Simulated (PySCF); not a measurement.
Predicted spectroscopic data

PySCF calculation with NMR shieldings at PBE0/pcSseg-1/GIAO and GFN2-xTB structure; one conformer, equivalent nuclei averaged, non-relativistic Hamiltonian, no solvent.

Referencing at the same level of theory: ¹H (σref 31.72) and ¹³C (σref 186.93) against TMS. Where no couplings were computed, multiplicities follow the n + 1 count of equivalent neighbours, and m marks all less simple cases (inequivalent or close neighbours, rings, F or P nearby). Acid and N–H amide carbonyl carbons lie up to 10 ppm further downfield in solution (hydrogen bonding). Shifts are as computed. Against solution values, carbons near 30 ppm lie about +3 ppm off and those near 130 ppm about +5 ppm. Of 1309 compounds with measured shifts, 239 miss one by over three times the rms of a fit or turn the order of signals round; such compounds aren't used in these exercises. OH and NH positions are gas-phase values without hydrogen bonding to other molecules.

**1.** SMILES CC(=O)[SiH2]N1C=CC1, C$_{5}$H$_{9}$NOSi. ¹H NMR (600 MHz, computed): δ 6.49 (d, 1H), 5.63 (m, 1H), 5.23 (s, 2H), 4.64 (m, 2H), 2.42 (s, 3H). ¹³C{¹H} NMR (computed): δ 243.7 (C), 147.7 (CH), 116.4 (CH), 60.1 (CH2), 40.1 (CH3).

**2.** SMILES C1=C([SiH3])CNC(=O)C1, C$_{5}$H$_{9}$NOSi. ¹H NMR (600 MHz, computed): δ 6.85 (t, 1H), 4.73 (br, 1H), 4.22 (s, 3H), 4.03 (m, 2H), 2.93 (m, 2H). ¹³C{¹H} NMR (computed): δ 169.5 (C), 150.8 (CH), 137.2 (C), 48.3 (CH2), 40.4 (CH2).

Of two timed runs behind this (PBE0/pcSseg-1 NMR shielding; inputs of 17 atoms), the shorter took 40 s of wall time and the longer 61 s, on one thread of Arm Neoverse N1 or Arm Neoverse V1. The hosts were shared with other jobs.
